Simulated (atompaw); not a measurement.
**Building the PAW (atompaw) potential for niobium (PBEsol, scalar-relativistic).**

```json
{
 "Element": "Nb",
 "Generator": "atompaw 4.2.0.5",
 "Type": "PAW",
 "Functional": "PBEsol",
 "Relativity": "scalar-relativistic",
 "Frozen core": "[Ar] 3d10",
 "Valence charge": "13",
 "Reference configuration": "4s2 4p6 4d4 5s1 5p0",
 "Partial waves": "4s (bound): rc 1.95 bohr; 5s (bound): rc 3.00 bohr; 4p (bound): rc 1.55 bohr; 5p (bound, empty): rc 3.00 bohr; 4d (bound): rc 3.00 bohr; 4d channel at 3.6 Ry: rc 3.00 bohr",
 "Local potential": "troulliermartins scheme with l = 3 at 1 Ry, radius 2.35 bohr",
 "Core correction": "smooth core density matched at 1.85 bohr",
 "Augmentation charge": "besselshape compensation charge, radius 2.95 bohr; PAW radius 3.00 bohr; waves and projectors: custom rrkj vanderbiltortho"
}
```

All-electron outer shells of the reference configuration (PBEsol, scalar-relativistic, ld1.x):

```
shell  level (eV)  outermost node (bohr)  outermost maximum (bohr)
   3p     -346.57                   0.17                      0.39
   3d     -196.29                      –                      0.33
   4s      -58.35                   0.53                      1.04
   4p      -34.49                   0.54                      1.12
   5s       -4.01                   1.41                      3.08
   4d       -3.06                   0.55                      1.51
   5p       -1.09                   1.63                      4.21
```

(1) Estimate the cutoffs (Ry, on a coarse ladder) from which the occupation-weighted sum of valence levels, in a spherical-Bessel basis at the reference potential, stays within 10 and 1 mRy of its value at 400 Ry.

(2) Does the potential have ghost states?

(3) Is the overlap operator S = 1 + Σ q|β⟩⟨β| positive definite (Bessel basis up to 400 Ry)?

(4) Which valence shell sets the plane-wave cutoff?

Results:

(1) 30 Ry and 55 Ry.

(2) No extra level below or beside the all-electron valence levels (s, p, d, f tested).

(3) Yes: its lowest eigenvalue is 0.30 (s channel).

(4) 4p: its level needs 35 Ry to come within 1 mRy, against 18 Ry for 4s.

Run time: the atompaw run behind this needed 8.6 s of wall time on one thread (processor not recorded).
